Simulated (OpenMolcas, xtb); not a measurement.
# A ladder of methods for C3H7B (SMILES C=CBC)

C3H7B: 11 atoms, total charge 0, spin state singlet. As SMILES, `C=CBC`. Geometry: relaxed at PBE0-D4/def2-TZVP. This is one conformer, not always the lowest.

Quantity: the vertical ionisation energy (to the doublet cation), in eV. The values are calculated.

```csv
level,kind,program,value (eV),less CCSD(T)/6-31G*,CPU time (all runs)
GFN1-xTB,semi-empirical,xtb,15.24,+5.00,-
HF/6-31G* (spherical functions),Hartree–Fock,OpenMolcas,8.89,-1.35,11 s
SVWN5/6-31G* (spherical functions),LDA,OpenMolcas,10.25,+0.01,98 s
revPBE/6-31G* (spherical functions),GGA,OpenMolcas,10.09,-0.15,2.5 min
r2SCAN/6-31G* (spherical functions),meta-GGA,OpenMolcas,10.24,0.00,3.7 min
M06-2X/6-31G* (spherical functions),hybrid meta-GGA,OpenMolcas,10.35,+0.11,2.4 min
B3LYP/6-31G* (Cartesian functions),global hybrid,OpenMolcas,10.31,+0.07,2 min
"CCSD(T)/6-31G* (spherical functions), open shells restricted",coupled cluster or CI,OpenMolcas,10.24,0.00,59 s
```

CCSD(T)/6-31G* (spherical functions), open shells restricted is the highest level here, not the true value. The values span 8.89 to 15.24 eV. The xTB values lack the empirical shift that such differences need. Times are those of the runs behind each value, whatever else they computed, on shared processors of several kinds: orders of magnitude only.

Hardware for the timed runs behind this: one thread of Intel Xeon Platinum 8259CL (Skylake/Cascade Lake). The hosts were shared with other jobs.
